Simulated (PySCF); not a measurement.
Isomers of C4H8O3Si.

All values: PBE0/pcSseg-1 (PySCF) at GFN2-xTB geometries, gas phase, one conformer each.

**Question.** Rank by the highest IAO charge on any atom, highest value first.
A. `[CH3:1][Si@H:2]1[O:3][CH2:4][CH2:5][C:6](=[O:7])[O:8]1` with C1–Si2–O3–C4 136°, Si2–O3–C4–C5 -46°, O3–C4–C5–C6 61°, C4–C5–C6–O7 134°
B. `[CH2:1]=[C:2]([O:3][CH3:4])[C:5](=[O:6])[O:7][SiH3:8]` with C1–C2–O3–C4 0°, C1–C2–C5–O6 0°, C2–C5–O7–Si8 180°
C. `[CH3:1][O:2][C:3](=[O:4])[C@H:5]1[O:6][CH2:7][SiH2:8]1` with C1–O2–C3–O4 -3°, O2–C3–C5–O6 -32°
D. `[CH2:1]=[CH:2][SiH2:3][O:4][CH2:5][C:6](=[O:7])[OH:8]` with C1–C2–Si3–O4 -168°, C2–Si3–O4–C5 -65°, Si3–O4–C5–C6 -6°, O4–C5–C6–O7 2°, C5–C6–O8–H 180°
E. `[CH3:1][C:2](=[O:3])[C:4](=[O:5])[CH2:6][O:7][SiH3:8]` with C1–C2–C4–O5 0°, C2–C4–C6–O7 180°, C4–C6–O7–Si8 180°
F. `[CH3:1][O:2][CH2:3][Si@H:4]1[CH2:5][O:6][C:7]1=[O:8]` with C1–O2–C3–Si4 71°, O2–C3–Si4–C5 -176°

**Answer.** A (+1.330 e), D (+0.994 e), E (+0.879 e), B (+0.858 e), F (+0.743 e), C (+0.725 e).

**Question.** Rank by HOMO–LUMO gap, highest first.
A. `[CH3:1][C:2](=[O:3])[O:4][SiH2:5][C:6]([CH3:7])=[O:8]` with C1–C2–O4–Si5 -176°, C2–O4–Si5–C6 50°, O4–Si5–C6–C7 -114°
B. `[CH2:1]=[CH:2][SiH2:3][O:4][CH2:5][C:6](=[O:7])[OH:8]` with C1–C2–Si3–O4 -168°, C2–Si3–O4–C5 -65°, Si3–O4–C5–C6 -6°, O4–C5–C6–O7 2°, C5–C6–O8–H 180°
C. `[CH3:1][C:2](=[O:3])[C:4](=[O:5])[CH2:6][O:7][SiH3:8]` with C1–C2–C4–O5 0°, C2–C4–C6–O7 180°, C4–C6–O7–Si8 180°
D. `[O:1]=[CH:2][O:3][CH2:4][SiH:5]1[CH2:6][O:7][CH2:8]1` with O1–C2–O3–C4 -1°, C2–O3–C4–Si5 8°, O3–C4–Si5–C6 -171°
E. `[CH3:1][Si@H:2]1[O:3][CH2:4][CH2:5][C:6](=[O:7])[O:8]1` with C1–Si2–O3–C4 136°, Si2–O3–C4–C5 -46°, O3–C4–C5–C6 61°, C4–C5–C6–O7 134°
F. `[CH3:1][O:2][CH2:3][Si@:4]1([OH:5])[CH:6]=[CH:7][O:8]1` with C1–O2–C3–Si4 -67°, O2–C3–Si4–O5 76°, C3–Si4–O5–H 157°

**Answer.** E (7.96 eV), B (7.30 eV), F (6.67 eV), D (5.98 eV), A (5.54 eV), C (4.72 eV).

**Question.** Rank by LUMO energy, highest first.
A. `[CH3:1][C:2](=[O:3])[O:4][SiH2:5][C:6]([CH3:7])=[O:8]` with C1–C2–O4–Si5 -176°, C2–O4–Si5–C6 50°, O4–Si5–C6–C7 -114°
B. `[CH2:1]=[CH:2][SiH2:3][O:4][CH2:5][C:6](=[O:7])[OH:8]` with C1–C2–Si3–O4 -168°, C2–Si3–O4–C5 -65°, Si3–O4–C5–C6 -6°, O4–C5–C6–O7 2°, C5–C6–O8–H 180°
C. `[CH3:1][O:2][C:3](=[O:4])[C@H:5]1[O:6][CH2:7][SiH2:8]1` with C1–O2–C3–O4 -3°, O2–C3–C5–O6 -32°
D. `[CH3:1][C:2](=[O:3])[C:4](=[O:5])[CH2:6][O:7][SiH3:8]` with C1–C2–C4–O5 0°, C2–C4–C6–O7 180°, C4–C6–O7–Si8 180°
E. `[CH3:1][O:2][CH2:3][Si@:4]1([OH:5])[CH:6]=[CH:7][O:8]1` with C1–O2–C3–Si4 -67°, O2–C3–Si4–O5 76°, C3–Si4–O5–H 157°
F. `[O:1]=[CH:2][O:3][CH2:4][SiH:5]1[CH2:6][O:7][CH2:8]1` with O1–C2–O3–C4 -1°, C2–O3–C4–Si5 8°, O3–C4–Si5–C6 -171°

**Answer.** E (-0.07 eV), B (-0.27 eV), C (-0.56 eV), F (-0.69 eV), A (-1.32 eV), D (-2.52 eV).

All values together:

| SMILES | μ (D) | HOMO (eV) | LUMO (eV) | lowest IAO charge (e) | highest IAO charge (e) | lowest Hirshfeld charge (e) | highest Hirshfeld charge (e) |
| --- | --- | --- | --- | --- | --- | --- | --- |
| COC[Si@]1(O)C=CO1 | 1.48 | -6.74 | -0.07 | -0.768 (O) | +1.411 (Si) | -0.289 (O) | +0.491 (Si) |
| COC[Si@H]1COC1=O | 3.76 | -7.28 | -0.63 | -0.412 (O) | +0.743 (Si) | -0.262 (O) | +0.364 (Si) |
| CC(=O)O[SiH2]C(C)=O | 2.22 | -6.86 | -1.32 | -0.583 (O) | +0.918 (Si) | -0.243 (O) | +0.396 (Si) |
| C[Si@H]1OCCC(=O)O1 | 3.45 | -7.88 | 0.08 | -0.752 (C) | +1.330 (Si) | -0.267 (O) | +0.491 (Si) |
| COC(=O)[C@H]1OC[SiH2]1 | 2.99 | -7.27 | -0.56 | -0.478 (O) | +0.725 (Si) | -0.270 (O) | +0.363 (Si) |
| C=C(OC)C(=O)O[SiH3] | 2.38 | -7.13 | -1.14 | -0.565 (O) | +0.858 (Si) | -0.246 (O) | +0.393 (Si) |
| O=COC[SiH]1COC1 | 4.31 | -6.67 | -0.69 | -0.431 (O) | +0.865 (Si) | -0.181 (O) | +0.326 (Si) |
| C=C[SiH2]OCC(=O)O | 2.95 | -7.57 | -0.27 | -0.622 (O) | +0.994 (Si) | -0.220 (O) | +0.362 (Si) |
| CC(=O)C(=O)CO[SiH3] | 0.77 | -7.24 | -2.52 | -0.626 (O) | +0.879 (Si) | -0.220 (O) | +0.389 (Si) |

Conformers: `[CH3:1][O:2][CH2:3][Si@:4]1([OH:5])[CH:6]=[CH:7][O:8]1` with C1–O2–C3–Si4 -67°, O2–C3–Si4–O5 76°, C3–Si4–O5–H 157°; `[CH3:1][O:2][CH2:3][Si@H:4]1[CH2:5][O:6][C:7]1=[O:8]` with C1–O2–C3–Si4 71°, O2–C3–Si4–C5 -176°; `[CH3:1][C:2](=[O:3])[O:4][SiH2:5][C:6]([CH3:7])=[O:8]` with C1–C2–O4–Si5 -176°, C2–O4–Si5–C6 50°, O4–Si5–C6–C7 -114°; `[CH3:1][Si@H:2]1[O:3][CH2:4][CH2:5][C:6](=[O:7])[O:8]1` with C1–Si2–O3–C4 136°, Si2–O3–C4–C5 -46°, O3–C4–C5–C6 61°, C4–C5–C6–O7 134°; `[CH3:1][O:2][C:3](=[O:4])[C@H:5]1[O:6][CH2:7][SiH2:8]1` with C1–O2–C3–O4 -3°, O2–C3–C5–O6 -32°; `[CH2:1]=[C:2]([O:3][CH3:4])[C:5](=[O:6])[O:7][SiH3:8]` with C1–C2–O3–C4 0°, C1–C2–C5–O6 0°, C2–C5–O7–Si8 180°; `[O:1]=[CH:2][O:3][CH2:4][SiH:5]1[CH2:6][O:7][CH2:8]1` with O1–C2–O3–C4 -1°, C2–O3–C4–Si5 8°, O3–C4–Si5–C6 -171°; `[CH2:1]=[CH:2][SiH2:3][O:4][CH2:5][C:6](=[O:7])[OH:8]` with C1–C2–Si3–O4 -168°, C2–Si3–O4–C5 -65°, Si3–O4–C5–C6 -6°, O4–C5–C6–O7 2°, C5–C6–O8–H 180°; `[CH3:1][C:2](=[O:3])[C:4](=[O:5])[CH2:6][O:7][SiH3:8]` with C1–C2–C4–O5 0°, C2–C4–C6–O7 180°, C4–C6–O7–Si8 180°.

Run times: 9 timed runs behind this (PBE0/pcSseg-1 NMR shielding; inputs of 16 atoms) needed 34 to 81 s of wall time each (median 57 s), on one thread of various Arm Neoverse and Intel Xeon processors. The hosts were shared with other jobs.
